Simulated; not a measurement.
The hassium ion Hs2+, [Rn] 5f14 6d5 7s1. Calculated with a radial shooting solver on a logarithmic mesh with Libxc functionals: non-relativistic Kohn-Sham, LDA (Slater exchange, Perdew-Wang correlation), spin-polarised, spherical densities, point nucleus. Every spin shell is full or empty, so the densities are truly spherical. Functionals are evaluated on that one density, not self-consistently. Rank these exchange functionals by their error against the exact value of the orbitals, and give that value: LDA, PBE, OPTX, AM05, B86b, EV93, APBE, TPSS, Tao-Mo, TASK, MVS.

Answer. Exact: -560.888 hartree. From best to worst, with 100 (|E| - |E exact|)/|E exact| (equal figures are ties): MVS +0.02, B86b -0.04, APBE +0.17, PBE -0.34, TPSS -0.50, EV93 -0.59, Tao-Mo -0.83, TASK -1.61, OPTX +2.23, AM05 -3.17, LDA -3.32.

Timing: the calculation behind this needed 0.49 s of wall time on one thread (processor not recorded).
